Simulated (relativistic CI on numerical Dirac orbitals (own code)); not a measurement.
## Fl¹⁰⁰⁺: sensitivity of the levels to the model

Base calculation: Dirac-Coulomb-Breit CI, orbitals from a KLI potential per configuration, model QED, unscaled Slater integrals.

CI space (outside the closed core [Ne]): 3s²3p², 3s²3p3d, 3s3p³, 3s²3d², 3p⁴, 3s3p²3d, 3p²3d², 3s3p3d², 3p³3d, 3s²3d4s, 3s²3p4s, 3s²3d4p, 3s²3p4p, 3s3p3d4s, 3s²3p4d, 3p³4s, 3s²3p4f, 3s3p3d4p, 3s3p²4s, 3p³4p, 3p²3d4s, 3s3p²4p, 3s²4s², 3p²3d4p, 3s²3p5s, 3s3p²4d, 3s²4s4p, 3s3p²4f, 3s²3p5p, 3s²3p5d, 3s²4p², 3s²3p5f, 3s²3p5g, 3s3p4s², 3s3p4s4p, 3s²3p6s. Levels of other configurations are missing.

The lowest level and the first level of each name with at least 55 % of one term (blank where a level has no safe partner in the second run):

| Level | Base (eV) | Shift (eV) |
| --- | --- | --- |
| 3s²3p² ³P0 | 0.00 | 0.00 |
| 3s²3p² ³P1 | 3311.69 | +33.30 |
| 3s²3p² ¹D2 | 3324.37 | +35.48 |
| 3s²3p3d ³F°2 | 3689.66 | +39.21 |
| 3s²3p² ³P2 | 6656.39 | +65.71 |
| 3s²3p² ¹S0 | 6692.07 | +63.05 |
| 3s3p³ ³D°3 | 6969.67 | +48.50 |
| 3s3p³ ³P°0 | 6982.56 | +44.73 |
| 3s²3p3d ³P°0 | 7096.75 | +62.67 |
| 3s3p²3d ⁵D0 | 7302.76 | +43.15 |
| 3s²3p3d ³F°4 | 7621.70 | +81.84 |
| 3s²3p3d ³D°3 | 7672.38 | +80.79 |
| 3s²3p3d ¹P°1 | 7693.80 | +77.41 |
| 3s3p²3d ³G5 | 7931.05 | +65.10 |

At this charge energies of transitions that change n are usually good to better than 1 %, and those within a shell (Δn = 0) to a few per cent.

**Question.** One thing was changed in a second run, which moved the levels as shown. Which?
A. QED terms removed
B. Breit term removed
C. configuration mixing switched off
D. one mean potential for all configurations

**Answer.** B. Breit term removed. The Breit term mainly narrows fine-structure intervals, so removing it widens them.

LS names give the leading component of a level, which can be under half, so a name can repeat, a term be missing and a line seem to break the LS rules.

Run times: of two timed runs behind this, the shorter took 1.3 s of wall time and the longer 3.8 s, on one thread (processor not recorded).
